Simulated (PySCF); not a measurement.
stibine (H$_{3}$Sb), singlet, at a GFN2-xTB geometry (core potentials on Sb); PySCF with M06L/def2-SVP.

A correct input:

Input for PySCF:
```python
from pyscf import gto, scf, dft

mol = gto.M(
    atom='''
Sb   -0.001272   -0.000203    0.055059
H    -0.864708   -1.029536   -0.960299
H    -0.429639    1.287814   -0.941691
H     1.359221   -0.247911   -0.906033
''',
    basis='def2-svp',
    ecp={'Sb': 'def2-svp'},
    charge=0,
    spin=0,
    verbose=3,
)

mf = dft.RKS(mol)
mf.xc = 'm06l'
mf.kernel()
mf.analyze()
```

It converges to -242.18238 Eh.

Edit:
```diff
 mf.xc = 'm06l'
+mf.grids.level = 0
 mf.kernel()
```

Question: What happens when this is run?

Answer: grids.level = 0 is too coarse. The run ends without an error, but with the wrong result: -242.18452 Eh against -242.18238 Eh for the correct input (-1.34 kcal/mol). Signs: electrons on the grid 26.001 in place of 26.000.

Edit:
```diff
 mf.xc = 'm06l'
+mf.max_cycle = 3
 mf.kernel()
```

Question: Predict the outcome of the edited job.

Answer: max_cycle is too small for the SCF. The run doesn't converge: `SCF not converged.`.

Edit:
```diff
     atom='''
-Sb   -0.001272   -0.000203    0.055059
-H    -0.864708   -1.029536   -0.960299
-H    -0.429639    1.287814   -0.941691
-H     1.359221   -0.247911   -0.906033
+Sb   -0,00127204   -0.00020328    0.05505928
+H    -0.86470800   -1.02953603   -0.96029863
+H    -0.42963901    1.28781420   -0.94169143
+H     1.35922110   -0.24791083   -0.90603314
 ''',
```

Question: What happens when this is run?

Answer: A coordinate of atom 1 has a decimal comma. PySCF reads the comma as a separator without complaint, which puts Sb at y = 127204 Å, far from the three H atoms. For this torn-apart geometry the run doesn't converge: `SCF not converged.`.
